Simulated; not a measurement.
Isolated molecules relaxed with PBE0-D4/def2-TZVP; ΔE leaves out vibrations. CCSD(T)/CBS is the MP2 limit (def2-TZVPP, def2-QZVPP) plus CCSD(T) − MP2 in def2-TZVPP, frozen cores. Functionals use def2-TZVPP. B3LYP here is the variant with VWN-RPA as its local correlation; programs differ in this. Each species was taken in one conformer, which may not be the lowest.

Consider the redistribution: `C[SiH](Cl)[NH][AlH2]` + `[AlH2][O]C=S` → `C[SiH](Cl)OC=S` + `[AlH2][NH][AlH2]`.

`C[SiH](Cl)[NH][AlH2]`:

Z-matrix (Å, degrees):
```
C
Si 1 1.856
H 1 1.093 2 110.7
H 1 1.092 2 110.7 3 119.6
H 1 1.093 2 110.4 3 -120.1
Cl 2 2.076 1 106.5 3 -62.7
N 2 1.713 1 113.0 3 59.5
H 2 1.481 1 112.7 3 -178.9
Al 7 1.787 2 128.7 1 138.0
H 7 1.013 2 114.8 1 -47.1
H 9 1.582 7 117.3 2 177.4
H 9 1.579 7 117.9 2 -3.6
```

`[AlH2][O]C=S`:

Cartesian coordinates in Å:
```
Al 0.113 -0.380 -1.384
O 0.495 0.416 0.099
C -0.061 0.390 1.295
S 0.457 1.222 2.575
H -1.137 -1.341 -1.372
H 1.071 -0.044 -2.581
H -0.939 -0.263 1.369
```

`C[SiH](Cl)OC=S`:

Z-matrix (Å, degrees):
```
C
Si 1 1.839
H 1 1.093 2 110.0
H 1 1.092 2 110.5 3 -119.9
H 1 1.092 2 110.4 3 119.9
Cl 2 2.051 1 111.4 3 177.6
O 2 1.667 1 106.7 3 59.0
H 2 1.478 1 114.5 3 -60.9
C 7 1.330 2 129.4 1 160.2
S 9 1.607 7 124.1 2 171.2
H 9 1.094 7 113.9 2 -9.5
```

`[AlH2][NH][AlH2]`:

Cartesian coordinates in Å:
```
Al 1.558 0.000 -0.453
N 0.073 -0.392 0.458
Al -1.595 0.199 0.221
H 1.434 1.014 -1.661
H 2.925 -0.678 -0.021
H 0.196 -1.046 1.223
H -2.738 -0.323 1.188
H -1.852 1.226 -0.955
```

| level | ΔE (kJ/mol) | difference from CCSD(T)/CBS |
| --- | --- | --- |
| B3LYP-D4 | 15.9 | 0.6 |
| ωB97X-V | 15.3 | 0.0 |
| r2SCAN | 13.5 | -1.8 |
| PBE0 | 16.1 | 0.8 |
| CCSD/def2-TZVPP | 15.3 | 0.0 |
| CCSD(T)/def2-TZVPP | 14.1 | -1.2 |
| HF/def2-QZVPP | 19.7 | 4.4 |
| HF/CBS(def2) | 19.7 | 4.4 |
| MP2/CBS(def2) | 15.6 | 0.3 |
| CCSD/CBS(def2) | 16.5 | 1.2 |
| CCSD(T)/CBS | 15.3 | 0 |

Largest T1 diagnostic among the species: 0.018.

In def2-TZVPP, CCSD(T) changes the Hartree–Fock value by −5.2 kJ/mol (the triples alone add −1.2 kJ/mol) and MP2 changes it by −4.9 kJ/mol.

CCSD(T)/CBS has its own doubt, a few kJ/mol and more with outer-core shells, so smaller differences from it don't rank the levels.

Wall-clock times of runs on species here (7 to 12 atoms): PBE0-D4/def2-TZVPP single point (4 runs), 1.1 to 5.5 s each on 2 to 4 threads; B3LYP-D4/def2-TZVPP single point (4 runs), 1.6 to 8 s each on 2 to 4 threads; wB97X-V/def2-TZVPP single point (4 runs), 2.6 to 13 s each on 2 to 4 threads; PBE0-D4/def2-TZVP relaxation (4 runs), 11 to 73 s each on 2 to 4 threads; PBE0-D4/def2-TZVP vibrational analysis (2 runs), 33 to 60 s each on 2 threads; CCSD(T)/def2-TZVPP single point (4 runs), 13 s to 4.4 min each on 2 to 4 threads. They ran on various AMD EPYC, Arm Neoverse and Intel Xeon processors. The hosts were shared, and the program was a development build.
